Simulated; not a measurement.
A CCSD(T) single point on `OC1(S)NB1F`.

```yaml
crystal:
  periodic: [false, false, false]
  atoms:
    - {symbol: O, position_ang: [1.516053, -0.546133, 0.574742]}
    - {symbol: C, position_ang: [0.273815, -0.220914, 0.026023]}
    - {symbol: S, position_ang: [-0.330105, -1.652254, -0.917904]}
    - {symbol: N, position_ang: [-0.608947, 0.408579, 0.983015]}
    - {symbol: B, position_ang: [-0.273356, 1.221489, -0.045602]}
    - {symbol: F, position_ang: [-0.441647, 2.417480, -0.555437]}
    - {symbol: H, position_ang: [2.102052, -0.793912, -0.147284]}
    - {symbol: H, position_ang: [-1.107585, -0.962903, -1.766467]}
    - {symbol: H, position_ang: [-1.041679, 0.082169, 1.831712]}
basis:
  gaussian: {orbitals: def2-TZVPP}
correlation: {method: ccsd_t}
output: {orbitals: {seedname: orbitals}}
```

```sh
$ dft run in.yaml --threads 4 --pin off --events-out ev --progress --plain
```

Log, shortened:

```
Functional definition: HF
1481 factors; integrals over basis functions are off by at most 8.8e-4 eV
mean field evaluation 1: about -18791.1678 eV, gradient 4.6e1 eV
mean field evaluation 2: about -18791.4690 eV, gradient 4.6e1 eV
mean field evaluation 4: about -18795.8585 eV, gradient 4.4e0 eV
mean field evaluation 8: about -18795.9478 eV, gradient 4.1e-1 eV
mean field evaluation 16: about -18795.9486 eV, gradient 1.8e-6 eV
mean field -18795.94855657 eV, -690.7383691025 hartree, gradient 1.8e-6 eV, S^2 0.000000; 0 other end points of the search recorded, 0 dependent functions left out
10 core orbitals not correlated: weight in the atoms' cores, before any rotation towards them, 1.000 or more for the frozen orbitals, at most 0.000 for the correlated occupied ones
reference -18795.94855657 eV, -690.7383691025 hartree; 17, 17 occupied and 212, 212 virtual orbitals, 1481 factors
second order -30.45107626 eV of doubles, -0.00000000 eV of singles
cycle   1  -30.28943411 eV  change    1.6e-1 eV  update   1.2e-1
cycle   2  -30.98457601 eV  change   -7.0e-1 eV  update   3.5e-2
cycle   3  -31.14279593 eV  change   -1.6e-1 eV  update   1.8e-2
cycle   4  -31.12343912 eV  change    1.9e-2 eV  update   4.4e-3
cycle   5  -31.12105689 eV  change    2.4e-3 eV  update   2.1e-3
cycle   6  -31.12221932 eV  change   -1.2e-3 eV  update   7.2e-4
cycle   7  -31.12172818 eV  change    4.9e-4 eV  update   2.8e-4
cycle   8  -31.12157699 eV  change    1.5e-4 eV  update   8.7e-5
cycle   9  -31.12162478 eV  change   -4.8e-5 eV  update   3.6e-5
cycle  10  -31.12163355 eV  change   -8.8e-6 eV  update   1.2e-5
perturbative correction -1.30543713 eV, -0.0479739296 hartree
Total energy: -18828.37562725 eV, -691.9300419701 hartree
```

Run time 2.4 min (4 threads of a server CPU on a shared host); peak host memory 4.8 GiB.

Correlation energy per correlated electron: -0.954 eV. T1 diagnostic: 0.0131.

Hardware used for the timed runs behind this: 4 threads of virtual AMD Turin. The machines were shared, and the program was a development build.
